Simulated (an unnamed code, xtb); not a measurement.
Final energies of C2H7FSi (drawn as C[SiH](C)F), multiplicity 1 in kcal/mol relative to the start "every atom displaced at random, sigma 0.10 A", each level at its own relaxed geometry (xtb for GFN2-xTB, else the unnamed code in def2-TZVP; correlated levels with the program's default frozen cores; the unnamed code runs restricted). A star marks a level that ends at another structure (bonds, symmetry or shape) than MP2. These are local relaxations, not a global search.

MP2 started from a stationary point reached with PBE0/def2-TZVP, and so usually inherits that basin; with C1 and F4 exchanged it left it and went downhill to another structure.

The structure taken as zero, at frozen-core MP2/def2-TZVP:

```xyz
11

C     -1.5145    -0.4172     0.1645
Si    -0.0537     0.6722    -0.2017
C      1.5632    -0.2256    -0.0156
F     -0.0698     1.9058     0.8347
H     -1.4513    -0.8348     1.1713
H     -1.5582    -1.2483    -0.5434
H     -2.4497     0.1399     0.0859
H     -0.1692     1.2565    -1.5558
H      1.6690    -0.6418     0.9881
H      2.4069     0.4425    -0.1971
H      1.6272    -1.0492    -0.7308
```
Charge 0, spin multiplicity 1.

Some of these ends are very flat (a mode under 20 cm⁻¹), so their symmetry is not resolved and earns no star.

```csv
start,ends at MP2 as,GFN2-xTB,PBE,PBE0,MP2
positions of C1 and F4 exchanged,"complex of C2H6Si + FH (closest contact C···H 2.0 Å), C=[SiH]C.F (C1)",65.7*,146.6*,205.6*,82.3
positions of C1 and Si2 exchanged,C[C@H](F)[SiH3] (C1),38.3,65.3,67.4,?
"every atom displaced at random, sigma 0.10 A",same bonds (Cs),0.0,0.0,0.0,0.0
```

**Question.** Estimate the withheld MP2 energies.

**Answer.** 
- positions of C1 and Si2 exchanged, MP2: 72.2

* positions of C1 and F4 exchanged, GFN2-xTB: complex of C2H5FSi + H2 (closest contact C···H 2.7 Å), C=[Si](C)F.[H][H] (C1).
* positions of C1 and F4 exchanged, PBE: complex of C2H4Si + FH + H2 (closest contact C···H 1.9 Å) (C1).
* positions of C1 and F4 exchanged, PBE0: complex of C2H4Si + FH + H2 (closest contact C···H 1.8 Å) (Cs).

positions of C1 and F4 exchanged at MP2: On the way the run lingered on a plateau 126.4 kcal/mol above its end.
positions of C1 and F4 exchanged at MP2: Distances between the pieces and their soft modes are only loosely converged.
